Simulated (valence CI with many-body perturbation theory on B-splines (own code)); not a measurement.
**Energy levels of Cn⁶¹⁺**

Calculated by valence CI with perturbative core correlation (CI+MBPT): five valence electrons over a frozen Dirac-Fock core [Kr] 4d10, a basis of 7 s, 7 p, 7 d, 7 f, 4 g, 2 h functions for each j, with the one-electron correlation potential Σ1 (screened to all orders), the two-electron term Σ2, the three-electron term Σ3, Breit, model QED; selected single and double excitations, second order for the rest (own B-spline code, finite nucleus).

No measured spectrum was set against this ion. As an estimate, large intervals hold to a few tenths of a per cent, small ones and those within an open d or f shell to about a per cent. Among the levels kept, up to 450 cm⁻¹ of a level comes from second order outside the variational space, and about a tenth of that is noise between levels of different J, which matters for small intervals. Only levels of the ground parity were solved; by the run's estimate the other parity begins above the list, which can be wrong where configurations are misplaced. The start configuration was taken from a lighter ion of the sequence.

Levels 1 to 45 of 50, with energies above the lowest level, (4f5/2^5) J=5/2. "Leading %" is the weight of the configuration and term that name the level; weights of strongly mixed levels are sums over their largest components and can fall short. In the jj column 3d3/2^4 stands for four electrons in 3d with j = 3/2. Lifetimes count E1, E2, E3, M1 and M2 decay at the calculated energies, and are blank where another channel may lead or the interval is too uncertain; long ones can be off by a factor of two.

```tsv
No.	Configuration	Term	J	E (cm⁻¹)	Leading %	Lifetime	Leading jj
1	4f5	4G°	5/2	0	34		4f5/2^5 (98 %)
2	4f5	4G°	7/2	305550	40	986 ns	4f5/2^4 4f7/2 (98 %)
3	4f5	6H°	5/2	319690	29	1.15 μs	4f5/2^4 4f7/2 (97 %)
4	4f5	4F°	3/2	328530	39	1.89 μs	4f5/2^4 4f7/2 (99 %)
5	4f5	4D°	1/2	350300	37	1.89 ms	4f5/2^4 4f7/2 (97 %)
6	4f5	2L°	15/2	353210	30		4f5/2^4 4f7/2 (99 %)
7	4f5	2H°	9/2	367880	26	246 μs	4f5/2^4 4f7/2 (96 %)
8	4f5	2I°	11/2	380840	22	36.7 ms	4f5/2^4 4f7/2 (97 %)
9	4f5	2K°	13/2	387580	25	3.19 ms	4f5/2^4 4f7/2 (96 %)
10	4f5	2G°	7/2	410880	23	30.4 μs	4f5/2^4 4f7/2 (93 %)
11	4f5	2H°	9/2	437230	20	193 μs	4f5/2^4 4f7/2 (94 %)
12	4f5	2D°	5/2	454980	20	12.1 μs	4f5/2^4 4f7/2 (96 %)
13	4f5	2H°	11/2	470380	25	286 μs	4f5/2^4 4f7/2 (94 %)
14	4f5	4P°	3/2	477430	25	63.2 μs	4f5/2^4 4f7/2 (98 %)
15	4f5	4D°	7/2	590960	26	25.5 μs	4f5/2^4 4f7/2 (94 %)
16	4f5	6H°	9/2	643090	43	552 ns	4f5/2^3 4f7/2^2 (96 %)
17	4f5	6F°	5/2	657750	34	525 ns	4f5/2^3 4f7/2^2 (98 %)
18	4f5	4M°	15/2	665500	36	1.12 μs	4f5/2^3 4f7/2^2 (99 %)
19	4f5	6F°	7/2	666260	23	662 ns	4f5/2^3 4f7/2^2 (94 %)
20	4f5	4F°	3/2	672120	44	791 ns	4f5/2^3 4f7/2^2 (98 %)
21	4f5	6H°	11/2	673680	38	1.07 μs	4f5/2^3 4f7/2^2 (95 %)
22	4f5	6F°	1/2	674300	47	756 ns	4f5/2^3 4f7/2^2 (97 %)
23	4f5	4L°	13/2	681400	30	1.22 μs	4f5/2^3 4f7/2^2 (96 %)
24	4f5	4M°	17/2	682670	50	1.61 μs	4f5/2^3 4f7/2^2 (100 %)
25	4f5	4F°	5/2	695870	20	832 ns	4f5/2^3 4f7/2^2 (95 %)
26	4f5	4G°	7/2	707910	37	1.50 μs	4f5/2^3 4f7/2^2 (97 %)
27	4f5	4I°	9/2	710700	24	1.36 μs	4f5/2^3 4f7/2^2 (94 %)
28	4f5	2N°	21/2	717380	46		4f5/2^3 4f7/2^2 (99 %)
29	4f5	4L°	15/2	717650	46	2.42 μs	4f5/2^3 4f7/2^2 (98 %)
30	4f5	2N°	19/2	719070	39	1.66 ms	4f5/2^3 4f7/2^2 (98 %)
31	4f5	4P°	3/2	720900	39	1.68 μs	4f5/2^3 4f7/2^2 (98 %)
32	4f5	4H°	9/2	724520	36	1.99 μs	4f5/2^3 4f7/2^2 (96 %)
33	4f5	2M°	17/2	726170	53	1.14 ms	4f5/2^3 4f7/2^2 (99 %)
34	4f5	2H°	11/2	728510	25		4f5/2^3 4f7/2^2 (97 %)
35	4f5	4K°	13/2	728620	28	2.17 μs	4f5/2^3 4f7/2^2 (98 %)
36	4f5	2K°	13/2	737330	32	3.64 μs	4f5/2^3 4f7/2^2 (98 %)
37	4f5	4I°	9/2	747640	25	1.32 μs	4f5/2^3 4f7/2^2 (98 %)
38	4f5	4G°	11/2	748650	26	1.37 μs	4f5/2^3 4f7/2^2 (91 %)
39	4f5	4G°	5/2	756140	36	2.78 μs	4f5/2^3 4f7/2^2 (96 %)
40	4f5	2K°	15/2	764360	41	5.96 μs	4f5/2^3 4f7/2^2 (98 %)
41	4f5	2F°	7/2	768970	26	2.00 μs	4f5/2^3 4f7/2^2 (96 %)
42	4f5	4G°	5/2	777980	43	941 ns	4f5/2^3 4f7/2^2 (97 %)
43	4f5	2H°	11/2	779400	32		4f5/2^3 4f7/2^2 (97 %)
44	4f5	4H°	7/2	788740	35	3.45 μs	4f5/2^3 4f7/2^2 (97 %)
45	4f5	2D°	3/2	789260	31	1.80 μs	4f5/2^3 4f7/2^2 (98 %)
```

Where two levels of one J and parity lie close, their mixing, g and order are uncertain.

The ionisation energy to 4f4 3H_4 of the next ion comes out as 3945 eV. All 50 levels together are meant to be complete up to 828120 cm⁻¹.

Cost: the run behind this needed 7.5 min of wall time on one thread of Intel Xeon Platinum 8488C (Sapphire Rapids). The host was shared, so the time is rough.
